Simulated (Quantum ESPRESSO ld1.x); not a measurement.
The numbers below are computed, except where a source is named.
All-electron atom: Ac2+ in [Rn] 6d1 (not the ground configuration).

Code: ld1.x of Quantum ESPRESSO 7.5. Model: scalar-relativistic Kohn-Sham, LDA (Slater exchange, Perdew-Wang correlation), spin-polarised, spherical densities, point nucleus; open shells are filled with parallel spins first.

Energy parts (hartree):
| part | energy |
|---|---|
| total | -25690.157 |
| kinetic | 29842.480 |
| electron-nucleus | -64695.101 |
| Hartree | 9593.971 |
| exchange-correlation | -431.507 |

Orbitals (lengths in bohr, moments of r in powers of bohr; <r^-3> diverges for s and p1/2; r(max) is where P^2 peaks):
orbital  occ.  eigenvalue (hartree)       <r^4>  r(max)  <r^-3>   <1/r>
1s up       1            -3934.2648   2.330e-07  0.0086       -   115.9
1s down     1            -3934.2649   2.330e-07  0.0086       -   115.9
2s up       1             -726.7216  0.00003244   0.051       -   27.29
2s down     1             -726.7212  0.00003244   0.051       -   27.29
2p up       3             -610.2893  0.00002867   0.043   41300   23.15
2p down     3             -610.2889  0.00002867   0.043   41300   23.15
3s up       1             -181.5591    0.001150   0.143       -   10.08
3s down     1             -181.5588    0.001150   0.143       -   10.08
3p up       3             -148.9726    0.001341   0.145    9887   8.905
3p down     3             -148.9724    0.001341   0.145    9887   8.905
3d up       5             -119.2841    0.001032   0.119    1131   8.295
3d down     5             -119.2837    0.001032   0.119    1131   8.295
4s up       1              -45.4318     0.02376   0.321       -   4.384
4s down     1              -45.4314     0.02376   0.321       -   4.384
4p up       3              -34.7767     0.03264   0.342    2553   3.883
4p down     3              -34.7762     0.03264   0.342    2553   3.883
4d up       5              -23.5832     0.04168   0.345   263.9   3.506
4d down     5              -23.5827     0.04167   0.345   263.9   3.506
4f up       7              -11.5318     0.05188   0.301   57.71   3.154
4f down     7              -11.5312     0.05187   0.301   57.71   3.154
5s up       1              -10.1282      0.4560   0.675       -   1.948
5s down     1              -10.1267      0.4560   0.675       -   1.948
5p up       3               -6.9024      0.7589   0.749   575.7   1.682
5p down     3               -6.9010      0.7587   0.749   575.7   1.682
5d up       5               -3.4133       1.690   0.858   46.79   1.373
5d down     5               -3.4117       1.686   0.858   46.81   1.373
6s up       1               -1.9660       11.58    1.46       -  0.8216
6s down     1               -1.9586       11.44    1.46       -  0.8241
6p up       3               -1.2071       27.31    1.75   90.92  0.6572
6p down     3               -1.1940       26.78    1.74   92.25  0.6609
6d up       1               -0.5073       151.1    2.51   4.168  0.4279
6d down     0               -0.4865       154.6    2.49   4.224  0.4289

The highest occupied level is 6d up at -13.805 eV. Summed over all electrons, <r^2> = 62.83 bohr^2, which gives a Langevin (diamagnetic) susceptibility term of -49.8 x 10^-6 cm^3/mol.

Run time: the run behind this took 0.88 s on one thread (processor not recorded).
